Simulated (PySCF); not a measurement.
Vertical excitation energies

Compound: Mo(C5H4Me)2(SH)2, C12H16MoS2 (singlet state).
Bonds: Mo1–C2, Mo1–C4, Mo1–C5, Mo1–C6, Mo1–C7, Mo1–C15, Mo1–C17, Mo1–C18, Mo1–C19, Mo1–C20, Mo1–S28, Mo1–S30, C2–C3, C2–C4, C2–C7, C4–C5, C5–C6, C6–C7, C15–C16, C15–C17, C15–C20, C17–C18, C18–C19, C19–C20. Hydrogens: H8, H9, H10 on C3; H11 on C4; H12 on C5; H13 on C6; H14 on C7; H21, H22, H23 on C16; H24 on C17; H25 on C18; H26 on C19; H27 on C20; H29 on S28; H31 on S30.

Level of theory: TDDFT PBE0/def2-SVPD, vertical, gas phase, core orbitals frozen in the response, def2 core potentials past Kr (PySCF). Isolated species at its PBE0-D3(BJ)/def2-SVP geometry, gas phase. Spin–orbit coupling is left out.

**Question.** What does the calculation give for the low-lying excited states?

**Answer.** 

```json
{"state": "S1", "E (eV)": "2.63", "E (hartree)": "0.0968", "f": "0.0009", "main configurations (H = HOMO, L = LUMO)": "H→L (90%)"}
{"state": "S2", "E (eV)": "2.74", "E (hartree)": "0.1005", "f": "0.0008", "main configurations (H = HOMO, L = LUMO)": "H→L+1 (90%)"}
{"state": "S3", "E (eV)": "3.07", "E (hartree)": "0.1129", "f": "0.0003", "main configurations (H = HOMO, L = LUMO)": "H→L+2 (83%)"}
{"state": "S4", "E (eV)": "3.14", "E (hartree)": "0.1154", "f": "0.0003", "main configurations (H = HOMO, L = LUMO)": "H→L+3 (82%)"}
{"state": "S5", "E (eV)": "3.56", "E (hartree)": "0.1310", "f": "0.0000", "main configurations (H = HOMO, L = LUMO)": "H-1→L+1 (68%), H-2→L+1 (22%)"}
{"state": "S6", "E (eV)": "3.62", "E (hartree)": "0.1329", "f": "0.010", "main configurations (H = HOMO, L = LUMO)": "H-1→L (72%), H-2→L+1 (10%)"}
{"state": "S7", "E (eV)": "3.63", "E (hartree)": "0.1335", "f": "0.0030", "main configurations (H = HOMO, L = LUMO)": "H-2→L+1 (60%), H-1→L+1 (17%), H-1→L (12%)"}
{"state": "S8", "E (eV)": "3.72", "E (hartree)": "0.1366", "f": "0.020", "main configurations (H = HOMO, L = LUMO)": "H-2→L (91%)"}
{"state": "S9", "E (eV)": "3.92", "E (hartree)": "0.1442", "f": "0.0032", "main configurations (H = HOMO, L = LUMO)": "H-1→L+2 (81%)"}
{"state": "S10", "E (eV)": "4.07", "E (hartree)": "0.1497", "f": "0.0097", "main configurations (H = HOMO, L = LUMO)": "H-2→L+2 (95%)"}
```

Triplets (Tamm–Dancoff): T1 2.07 eV, H→L (88%), H-1→L (8%); T2 2.39 eV, H→L+1 (82%); T3 2.52 eV, H→L+2 (77%); T4 2.63 eV, H→L+3 (78%).

The lowest singlet lies at 2.63 eV (471 nm, visible) and is very weak; its leading configuration is HOMO→LUMO (90%). The most intense listed level is S8 at 3.72 eV (334 nm, f = 0.020), 1.08 eV above S1. For S1 the Löwdin share of molybdenum is 56% in HOMO and 50% in LUMO; for S8 the Löwdin share of molybdenum is at most 5% in HOMO-2 and 50% in LUMO (ligand-to-metal charge transfer by this measure). Weighted by f, the mean energy of these states is 3.73 eV. Of the 10 states listed, 2 reach f = 0.01 and 3 stay under 0.0005. The listed states span 1.44 eV, and the widest gap between neighbours is 0.42 eV (S4 to S5). 4 computed singlets (S1 to S4) lie in the visible range (380 to 750 nm), the largest f among them at 471 nm, f = 0.0009; light of that wavelength is blue, and its complementary colour is yellow; a Tamm–Dancoff triplet lies at 600 nm, without intensity as long as spin–orbit coupling is left out. Only the lowest 10 singlets were computed, as vertical energies without vibronic structure.

Run time: the TDDFT PBE0/def2-SVPD run behind this (31 atoms in its input) took 2.8 min on 2 threads of Intel Xeon 6975P-C, with a peak memory of 3.7 GiB. The host was shared, so the time is rough.
